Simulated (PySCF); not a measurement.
Positional isomers: azulene boryl. All species are isolated molecules in the gas phase. One relaxed conformer stands for each flexible species; it need not be the lowest. Strings in code marks are SMILES.

Method: PBE0-D3(BJ)/def2-TZVP // PBE0-D3(BJ)/def2-SVP (PySCF). Delta-SCF ions had no search for a lower state. Excitations are Tamm–Dancoff values on a coarser integration grid. The basis has no diffuse functions, so Rydberg states are missing or too high.

| species | vertical ionisation energy (Delta-SCF) (eV) | LUMO (eV) | HOMO (eV) | S1 oscillator strength | brightest of the four lowest singlets (TDA) (eV) |
|---|---|---|---|---|---|
| `Bc1cc2cccccc-2c1` | (withheld) | -2.83 | -5.92 | 0.015 | – |
| `Bc1ccc2cccc-2cc1` | 7.46 | -2.96 | -5.93 | (withheld) | 3.60 |
| `c12-c(c(cc1)B)ccccc2` | (withheld) | -2.42 | (withheld) | 0.004 | 4.80 |
| `Bc1cccc2cccc-2c1` | 7.59 | -2.50 | -6.09 | 0.020 | 4.95 |
| `Bc1ccccc2cccc1-2` | 7.41 | -2.89 | -5.87 | (withheld) | (withheld) |

Fill in the missing entries.


- `Bc1cc2cccccc-2c1`, vertical ionisation energy (Delta-SCF) (eV): 7.44
- `Bc1ccc2cccc-2cc1`, S1 oscillator strength: 0.014
- `c12-c(c(cc1)B)ccccc2`, vertical ionisation energy (Delta-SCF) (eV): 7.69
- `c12-c(c(cc1)B)ccccc2`, HOMO (eV): -6.19
- `Bc1ccccc2cccc1-2`, S1 oscillator strength: 0.016
- `Bc1ccccc2cccc1-2`, brightest of the four lowest singlets (TDA) (eV): 4.27
